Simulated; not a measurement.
Consider the formal exchange of groups at the Al–C bond: `[SiH3][CH2][AlH][SiH2]Cl` + NH₃ → `[AlH2][SiH2]Cl` + `NC[SiH3]`.

Isolated molecules relaxed with PBE0-D4/def2-TZVP; ΔE leaves out vibrations. CBS: MP2 limit from def2 TZ/QZ plus the TZ coupled-cluster correction, frozen cores. This one scheme is used for every species. DFT in def2-TZVPP. B3LYP here is the variant with VWN-RPA as its local correlation; programs differ in this. One conformer a species, not always the lowest. Close contacts that the SMILES don't draw, and that count in the energies: Cl···Al 2.50 Å in `[SiH3][CH2][AlH][SiH2]Cl`.

(1) Is it downhill or uphill in electronic energy at CCSD(T)/CBS, and by how much? (An estimate is asked.)

(2) What do these levels give: B3LYP-D4, ωB97M-V, PBE, SCS-MP2/def2-TZVPP, MP2/CBS(def2), CCSD/CBS(def2)? (Estimate.)

Largest T1 diagnostic among the species: 0.011.

Results:

(1) The calculation gave: Uphill: ΔE = +115.0 kJ/mol.

(2) The program gave: B3LYP-D4 107.5, ωB97M-V 118.5, PBE 108.9, SCS-MP2/def2-TZVPP 108.2, MP2/CBS(def2) 123.6, CCSD/CBS(def2) 108.0 kJ/mol.

The D4 term adds +13.6 kJ/mol with B3LYP and +7.9 kJ/mol with PBE0; it sums over pairs of atoms, weighted by their polarisabilities, and B3LYP, whose exchange is more repulsive, gets the larger term. In def2-TZVPP, CCSD(T) changes the Hartree–Fock value by +41.6 kJ/mol (the triples alone add +6.9 kJ/mol) and MP2 changes it by +50.2 kJ/mol.

Wall-clock times of runs on species here (4 to 13 atoms): PBE0-D4/def2-TZVPP single point (4 runs), 0.46 to 6.5 s each on 2 to 4 threads; PBE0-D4/def2-TZVP vibrational analysis (3 runs), 7.5 to 81 s each on 2 threads. They ran on various AMD EPYC and Arm Neoverse processors. The hosts were shared with other jobs. The program was a development build.
